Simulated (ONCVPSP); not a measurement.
## Pseudopotential generation for protactinium (Pa): ONCV, LDA (Perdew-Zunger), fully relativistic.

Pa (Z = 91), optimised norm-conserving Vanderbilt (ONCV), made with ONCVPSP 4.0.1 (LDA (Perdew-Zunger), fully relativistic). Core [Xe] 4f14, reference 5d10 5f2 6s2 6p6 6d1 7s2. Waves: 6s+7s: rc 2.55 bohr, ncon 4, nbas 9, qcut 4.8 1/bohr, 3 projectors, debl 2.5 Ha; 6p: rc 2.05 bohr, ncon 4, nbas 8, qcut 3.6 1/bohr, 2 projectors, debl 2.4 Ha; 5d+6d: rc 1.40 bohr, ncon 4, nbas 8, qcut 10.8 1/bohr, 2 projectors; 5f: rc 1.60 bohr, ncon 4, nbas 9, qcut 12.8 1/bohr, 2 projectors, debl 1.7 Ha. Local part: polynomial inside 1.20 bohr (lpopt 5, dvloc0 1 Ha). Core correction: Teter function, fcfact 1.75, rcfact 1.35.

Open shells are filled in proportion to 2j + 1.

What the tests gave:

```
Cutoffs needed             : 50 Ha and 58 Ha (the cutoffs (Ha) at which the residual kinetic energy of the hardest occupied pseudo-wave falls to 1 and 0.1 mHa per electron)
Ghost test                 : ghosts flagged at negative energy: s at -78.9 eV; GHOST(+) flagged for p3/2 at 4.4 eV, p1/2 at 40.8 eV; a true bound ghost makes a file unfit for plane-wave use
Configuration tests        : 1 of 4 tests not solved or not reliable
rms error of d²Exc/dni dnj : 5.01 mHa without and 3.90 mHa with the model core
```

Generation and tests took about 7.3 s on one core of a shared server CPU.
